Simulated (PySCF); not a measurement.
C3H7O (SMILES CC(C)[O-]), charge -1, singlet, at a GFN2-xTB geometry (in this run its highest filled SCF level lies above zero, so its values depend strongly on the basis, on diffuse functions most of all); PySCF with PBE0/6-31G, TDA.

Starting point, a job that works:

Here is a job for PySCF.
```python
from pyscf import gto, scf, dft, tdscf

mol = gto.Mole()
mol.atom = '''
    O     0.08899710    1.43088420   -0.08118659
    C     0.01343825    0.20025079    0.32899196
    H     0.01001676    0.09169714    1.48797866
    C    -1.29684950   -0.56613889   -0.11540926
    C     1.21578017   -0.72282944   -0.12266765
    H    -1.33010427   -0.62689202   -1.20297656
    H     1.23496983   -0.78685306   -1.21038645
    H    -2.16956349   -0.00875399    0.22242518
    H     2.15291093   -0.27830859    0.20993858
    H    -1.33652727   -1.57585545    0.30207714
    H     1.13210721   -1.72980240    0.29494585
'''
mol.basis = '6-31g'
mol.charge = -1
mol.verbose = 3
mol.build()

mf = dft.RKS(mol)
mf.xc = 'pbe0'
mf.kernel()
td = mf.TDA()
td.nstates = 5
td.kernel()
td.analyze()
```

It converges to -193.43210 Eh.

Edit:
```diff
 td.nstates = 5
+td.analyze()
 td.kernel()
-td.analyze()
```

Q: Predict the outcome of the edited job.

A: td.analyze() was called ahead of td.kernel(). The run stops with an error: `TypeError: unsupported operand type(s) for *: 'NoneType' and 'float'`.

Edit:
```diff
 '''
-mol.basis = '6-31g'
+mol.basis = 'sto-3g'
 mol.charge = -1
```

Q: What happens when this is run?

A: A minimal basis was used for excited states. The run ends without an error and gives excitation energies of 8.59, 8.70, 8.91, 9.07, 9.24 eV, where the correct input gives 5.22, 5.35, 6.52, 6.60, 6.73 eV.

Edit:
```diff
 td = mf.TDA()
-td.nstates = 5
+td.nstate = 5
 td.kernel()
```

Q: What happens when this is run?

A: td.nstate is no attribute, so the default of three states ran. The run ends without an error and gives excitation energies of 5.22, 5.35, 6.52 eV, where the correct input gives 5.22, 5.35, 6.52, 6.60, 6.73 eV.
